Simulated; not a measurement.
Species: the xenon ion Xe+. Configuration: [Kr] 4d10 5s2 5p4 6s1 (not the ground configuration). Method: Dirac Kohn-Sham, LDA (Slater exchange, Perdew-Wang correlation), spin-unpolarised, spherical densities, finite nucleus; open shells fill j = l - 1/2 first; Fermi nuclear charge, rms radius 4.7859 fm; computed with a radial shooting solver on a logarithmic mesh with Libxc functionals.

Normalised radial functions P(r) = r R(r) (large component), r in bohr:

r,4d3/2,6s1/2
0.001082,0.0000,0.0109
0.001721,0.0000,0.0161
0.002716,0.0001,0.0231
0.00432,0.0003,0.0321
0.006815,0.0009,0.0417
0.01084,0.0029,0.0485
0.0171,0.0097,0.0446
0.02698,0.0303,0.0197
0.04291,0.0894,-0.0309
0.06771,0.2258,-0.0765
0.1077,0.4633,-0.0464
0.1699,0.6496,0.0734
0.2702,0.3884,0.0963
0.4263,-0.4698,-0.1022
0.678,-1.1583,-0.1285
1.07,-0.9033,0.1931
1.701,-0.3023,0.2129
2.684,-0.0387,-0.2738
4.269,-0.0011,-0.5476
6.736,0.0000,-0.2834
10.71,0.0000,-0.0364

4d3/2: eigenvalue -75.268 eV, 1 radial node at r = 0.341 bohr, <r> = 0.870 bohr, 90 % of the charge inside 1.32 bohr. 6s1/2: eigenvalue -7.281 eV, 5 radial nodes at r = 0.0331, 0.131, 0.347, 0.830, 2.13 bohr, <r> = 4.58 bohr, 90 % of the charge inside 6.56 bohr.

Cost: the run behind this needed 0.12 s on one thread (processor not recorded).
